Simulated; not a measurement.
Input file:

```yaml
crystal:
  periodic: [false, false, false]
  atoms:
    - { symbol: B, position_ang: [0.128987, -0.313707, -0.051523] }
    - { symbol: F, position_ang: [0.094851, 0.136374, 1.500571] }
    - { symbol: Cl, position_ang: [1.546033, 0.401463, -0.861414] }
    - { symbol: F, position_ang: [-1.070076, -0.092925, -0.568467] }
    - { symbol: O, position_ang: [0.296692, -1.686257, 0.479098] }
    - { symbol: H, position_ang: [-0.39729, -2.289973, 0.246684] }
    - { symbol: H, position_ang: [0.182704, -0.978076, 1.481253] }
basis:
  gaussian: { orbitals: def2-SVP }
hamiltonian:
  xc: hf
md:
  timestep: 0.5
  n_steps: 200
  ensemble: nve
  temperature: 300.0
  initial_velocities: maxwell_boltzmann
  seed: 7811
```

Launched with:

```bash
$ dft run input.yaml --threads 1 --pin off --max-ram 2048MiB --backend cpu --events-out ev --progress --plain --runs-dir out
```

Hardware: 1 thread of Arm Neoverse V2 (shared host).

Task: Roughly how long does this run take, and how much memory?

Result: 3.6 min, with a peak of 0.14 GiB, for 201 ionic steps.
